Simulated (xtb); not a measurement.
C2H5Te, charge +1, singlet, geometry from GFN2-xTB (a state made from the parent by changing its charge), atoms displaced at random by about 0.06 Å a coordinate; GFN2-xTB run with xtb.

xtb was given this input:
```
$ xtb mol.xyz --gfn 2 --chrg 1 --uhf 0 --ohess --json

# file mol.xyz
8

C      1.67934965    -0.05068420    -0.63660726
Te    -0.11050512     0.00834852     0.39128941
C     -1.47169253     0.30626887    -1.19471820
H      2.67848921    -0.21402822    -0.23624992
H      1.74351194     0.11151006    -1.75054056
H     -2.04859177     1.21343395    -1.01616895
H     -0.90644098     0.30355713    -2.27572668
H     -2.14234268    -0.56710937    -1.16022075
```

Output, abridged:

```
   ID    Z sym.   atoms
    1    6 C      1, 3
    2   52 Te     2
    3    1 H      4-8

           -------------------------------------------------
          |                Calculation Setup                |
           -------------------------------------------------

           -------------------------------------------------
          |                 G F N 2 - x T B                 |
           -------------------------------------------------

          ...................................................
          :                      SETUP                      :
          :.................................................:
          :  # basis functions                  23          :
          :  # atomic orbitals                  22          :
          :  # shells                           12          :
          :  # electrons                        18          :
          :  max. iterations                   250          :
          :  Hamiltonian                  GFN2-xTB          :
          :  restarted?                      false          :
          :  GBSA solvation                  false          :
          :  PC potential                    false          :
          :  electronic temp.          300.0000000     K    :
          :  accuracy                    1.0000000          :
          :  -> integral cutoff          0.2500000E+02      :
          :  -> integral neglect         0.1000000E-07      :
          :  -> SCF convergence          0.1000000E-05 Eh   :
          :  -> wf. convergence          0.1000000E-03 e    :
          :  Broyden damping             0.4000000          :
          :  net charge                          1          :
          :  unpaired electrons                  0          :
          ...................................................

 iter      E             dE          RMSdq      gap      omega  full diag
   1     -9.0118285 -0.901183E+01  0.109E+01    3.01       0.0  T
   2     -6.9081902  0.210364E+01  0.137E+01    4.29       1.0  T
   3     -8.9111359 -0.200295E+01  0.951E+00    2.83       1.0  T
   4     -9.4558452 -0.544709E+00  0.290E+00    2.22       1.0  T
   5     -9.4051132  0.507320E-01  0.248E+00    2.32       1.0  T
   6     -9.4186780 -0.135648E-01  0.387E+00    2.22       1.0  T
   7     -9.4347423 -0.160643E-01  0.297E+00    2.22       1.0  T
   8     -9.4348502 -0.107866E-03  0.263E+00    2.23       1.0  T
   9     -9.4540607 -0.192105E-01  0.961E-01    2.24       1.0  T
  10     -9.4569573 -0.289660E-02  0.130E-01    2.25       1.0  T
  11     -9.4569521  0.513768E-05  0.130E-01    2.26       1.0  T
  12     -9.4569701 -0.179475E-04  0.756E-02    2.26       1.0  T
  13     -9.4569887 -0.186430E-04  0.154E-02    2.26       2.3  T
  14     -9.4569896 -0.888797E-06  0.219E-03    2.26      16.1  T
  15     -9.4569896  0.297622E-07  0.339E-03    2.26      10.4  T
  16     -9.4569896 -0.318378E-07  0.894E-04    2.26      39.5  T
  17     -9.4569896 -0.193578E-08  0.143E-04    2.26     247.7  T

   *** convergence criteria satisfied after 17 iterations ***

         :::::::::::::::::::::::::::::::::::::::::::::::::::::
         ::                     SUMMARY                     ::
         :::::::::::::::::::::::::::::::::::::::::::::::::::::
         :: total energy              -9.372408208226 Eh    ::
         :: gradient norm              0.094789570909 Eh/a0 ::
         :: HOMO-LUMO gap              2.255230437370 eV    ::
         ::.................................................::
         :: SCC energy                -9.456988861933 Eh    ::
         :: -> isotropic ES            0.109363559275 Eh    ::
         :: -> anisotropic ES         -0.016656850671 Eh    ::
         :: -> anisotropic XC          0.004282981071 Eh    ::
         :: -> dispersion             -0.003090581931 Eh    ::
         :: repulsion energy           0.084580653707 Eh    ::
         :: add. restraining           0.000000000000 Eh    ::
[...]
 * total energy  :    -9.3724082 Eh     change        0.2351239E-09 Eh
 * total energy  :    -9.3856893 Eh     change       -0.1328108E-01 Eh
 * total energy  :    -9.3873919 Eh     change       -0.1702641E-02 Eh
 * total energy  :    -9.3870222 Eh     change        0.3697538E-03 Eh
 * total energy  :    -9.3870502 Eh     change       -0.2803569E-04 Eh
 * total energy  :    -9.3874371 Eh     change       -0.3869285E-03 Eh
 * total energy  :    -9.3878121 Eh     change       -0.3749933E-03 Eh
 * total energy  :    -9.3878535 Eh     change       -0.4140747E-04 Eh
 * total energy  :    -9.3878591 Eh     change       -0.5527750E-05 Eh
 * total energy  :    -9.3878576 Eh     change        0.1449252E-05 Eh
 * total energy  :    -9.3878606 Eh     change       -0.2984380E-05 Eh
   *** GEOMETRY OPTIMIZATION CONVERGED AFTER 11 ITERATIONS ***
         :: total energy              -9.387860607252 Eh    ::
[...]
         6        2.0000           -0.6993847             -19.0312
         7        2.0000           -0.6843794             -18.6229
         8        2.0000           -0.6711524             -18.2630
         9        2.0000           -0.6503808             -17.6978 (HOMO)
        10                         -0.5535877             -15.0639 (LUMO)
        11                         -0.4329765             -11.7819
        12                         -0.3702065             -10.0738
        13                         -0.2256688              -6.1408
        14                         -0.2019988              -5.4967
        15                         -0.1641243              -4.4661
        16                         -0.1017498              -2.7688
        17                         -0.0440820              -1.1995
        18                          0.0062615               0.1704
        19                          0.0229496               0.6245
        20                          0.0309304               0.8417
       ...                                ...                  ...
        22                          0.4300666              11.7027
      -------------------------------------------------------------
                  HL-Gap            0.0967932 Eh            2.6339 eV
             Fermi-level           -0.6019842 Eh          -16.3808 eV

     #   Z          covCN         q      C6AA      α(0)
     1   6 C        2.763    -0.027    28.646     8.765
     2  52 Te       1.811     0.270   400.586    36.995
     3   6 C        3.668    -0.111    22.890     6.860
     4   1 H        0.926     0.194     1.131     1.663
     5   1 H        0.925     0.192     1.138     1.668
     6   1 H        0.925     0.161     1.322     1.798
     7   1 H        0.925     0.160     1.328     1.802
     8   1 H        0.925     0.161     1.322     1.798

 Mol. C6AA /au·bohr⁶  :       1267.301613
 Mol. C8AA /au·bohr⁸  :      75482.994963
 Mol. α(0) /au        :         61.349194

Wiberg/Mayer (AO) data.
largest (>0.10) Wiberg bond orders for each atom

 ---------------------------------------------------------------------------
     #   Z sym  total        # sym  WBO       # sym  WBO       # sym  WBO
 ---------------------------------------------------------------------------
     1   6 C    3.918 --     2 Te   2.018     4 H    0.917     5 H    0.908
     2  52 Te   3.338 --     1 C    2.018     3 C    1.118
     3   6 C    3.937 --     2 Te   1.118     7 H    0.921     8 H    0.920
                             6 H    0.919
     4   1 H    0.962 --     1 C    0.917
     5   1 H    0.963 --     1 C    0.908
     6   1 H    0.974 --     3 C    0.919
     7   1 H    0.974 --     3 C    0.921
     8   1 H    0.974 --     3 C    0.920
 ---------------------------------------------------------------------------

Topologies differ in total number of bonds
Writing topology from bond orders to xtbtopo.mol

molecular dipole:
                 x           y           z       tot (Debye)
 q only:        0.236       0.201      -1.560
   full:       -0.049       0.151      -0.841       2.175
molecular quadrupole (traceless):
                xx          xy          yy          xz          yz          zz
 q only:        7.331      -1.349      -7.216       1.259      -0.998      -0.115
  q+dip:        6.967      -1.330      -8.063       0.419      -1.074       1.096
   full:        5.711      -1.024      -5.373       0.704      -0.670      -0.337

optimized geometry written to: xtbopt.xyz

           -------------------------------------------------
          | TOTAL ENERGY               -9.387860607228 Eh   |
          | TOTAL ENTHALPY             -9.324244740501 Eh   |
          | TOTAL FREE ENERGY          -9.359604194991 Eh   |
          | GRADIENT NORM               0.000326547146 Eh/α |
          | HOMO-LUMO GAP               2.633875947188 eV   |
           -------------------------------------------------
```
